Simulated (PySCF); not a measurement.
`C[O][Cu]<-[S](C)C`, C3H9CuOS

Geometry (Å), atoms numbered from 1 in this order:
```xyz
15

Cu    0.048    0.461   -0.625
S     0.056    0.248    1.518
C     1.385   -0.971    1.803
C    -1.375   -0.845    1.825
H     1.261   -1.820    1.138
H     1.348   -1.283    2.843
H     2.326   -0.471    1.598
H    -1.339   -1.702    1.161
H    -1.352   -1.158    2.866
H    -2.270   -0.262    1.633
O     0.042    0.470   -2.367
C    -0.019    1.596   -3.166
H    -0.948    2.170   -3.012
H     0.012    1.285   -4.220
H     0.826    2.283   -2.994
```

Method used: GIAO KT3/def2-SVP (def2-TZVP on Cu) magnetisability, rotational g tensor and spin-rotation constants, non-relativistic, gas phase in PySCF 2.14.0. Geometry: GFN2-xTB.

Question: Give the nuclear spin-rotation constants along the inertial axes (H = +C I·J) beside the isotropic shieldings.

Answer: Rotational constants 5.5211, 0.9641, 0.8973 GHz. A star marks the isotopologue with that one atom substituted, in its own axes.
| atom | isotope | Caa (kHz) | Cbb (kHz) | Ccc (kHz) | mean (kHz) | σ (ppm) |
| --- | --- | --- | --- | --- | --- | --- |
| Cu1 | 63Cu | 3.847 | 3.336 | 3.166 | 3.450 | 819.5 |
| H5 | 1H | -0.581 | -0.102 | 0.019 | -0.221 | 29.4 |
| H6 | 1H | 0.154 | -0.104 | -0.104 | -0.018 | 29.7 |
| H7 | 1H | -0.560 | -0.005 | -0.081 | -0.215 | 29.7 |
| H8 | 1H | -0.583 | -0.102 | 0.019 | -0.222 | 29.5 |
| H9 | 1H | 0.156 | -0.104 | -0.104 | -0.017 | 29.7 |
| H10 | 1H | -0.548 | -0.005 | -0.083 | -0.212 | 29.7 |
| H13 | 1H | -0.533 | 0.036 | -0.052 | -0.183 | 27.3 |
| H14 | 1H | -0.014 | -0.085 | -0.031 | -0.043 | 27.8 |
| H15 | 1H | -0.531 | 0.002 | -0.020 | -0.183 | 27.3 |
| S2 | 33S* | 1.280 | 0.133 | 0.206 | 0.540 | 622.0 |
| C3 | 13C* | 0.823 | 0.126 | 0.131 | 0.360 | 166.8 |
| O11 | 17O* | -0.521 | -0.049 | -0.099 | -0.223 | 294.5 |
| C12 | 13C* | 0.853 | 0.219 | 0.180 | 0.417 | 133.3 |

For the geometry as given, no vibrational averaging.

Cost: the PySCF run behind this (15 atoms in its input) took 72 s of wall time on one thread of AMD EPYC 7R43, with a peak memory of 1.1 GiB. The host was shared with other jobs, which can slow a run.
